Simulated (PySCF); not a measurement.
Predicted microwave data (CAM-B3LYP/def2-SVPD in PySCF (dipole) on a GFN2-xTB geometry, gas phase) for one isomer of C5H11FSi:

| Property | Result |
| --- | --- |
| Rotational constants | A = 3719, B = 1470, C = 1349 MHz |
| Dipole components | \|μa\| = 0.88 D, \|μb\| = 1.40 D, \|μc\| = 0.58 D |
| Inertial defect | -104.97 u·Å² |
| κ | -0.90 |

Task: Which candidate fits, each taken in the one conformer that was computed?
A. `[CH3:1][SiH:2]([CH3:3])/[CH:4]=[CH:5]/[CH2:6][F:7]` with C1–Si2–C4–C5 120°, C4–C5–C6–F7 0°
B. `[CH3:1][CH2:2]/[CH:3]=[CH:4]\[CH2:5][SiH2:6][F:7]` with C1–C2–C3–C4 -115°, C3–C4–C5–Si6 93°, C4–C5–Si6–F7 -176°
C. `[CH3:1][CH2:2][C:3]1([F:4])[CH2:5][SiH2:6][CH2:7]1` with C1–C2–C3–F4 57°, C2–C3–C5–Si6 110°, C3–C5–Si6–C7 10°, C5–Si6–C7–C3 -10°, C2–C3–C7–Si6 -109°

Result: C. It is CCC1(F)C[SiH2]C1, an asymmetric top, point group C1. The candidates at the same level (rigid rotor, commonest isotopes):

```
          SMILES  A (MHz)  B (MHz)  C (MHz)  μa (D)  μb (D)  μc (D)  Δ (u·Å²)  point group                        rotor
 CC/C=C\C[SiH2]F     3610    994.2    868.8    1.68    0.62    0.48    -66.61           C1  near-prolate asymmetric top
CCC1(F)C[SiH2]C1     3719     1470     1349    0.88    1.40    0.58   -104.97           C1               asymmetric top
C[SiH](C)/C=C/CF     3938    854.9    805.2    0.37    0.00    1.32    -91.88           Cs  near-prolate asymmetric top
```

`CC/C=C\C[SiH2]F` has C 36 % too low; `C[SiH](C)/C=C/CF` has B 42 % too low. No structure here is proved a minimum.

Time and hardware: 3 timed runs behind this (TDDFT CAM-B3LYP/def2-SVPD; inputs of 18 atoms) took 1.8 min of wall time each, on one thread of Arm Neoverse N1. The hosts were shared, so the times are rough.
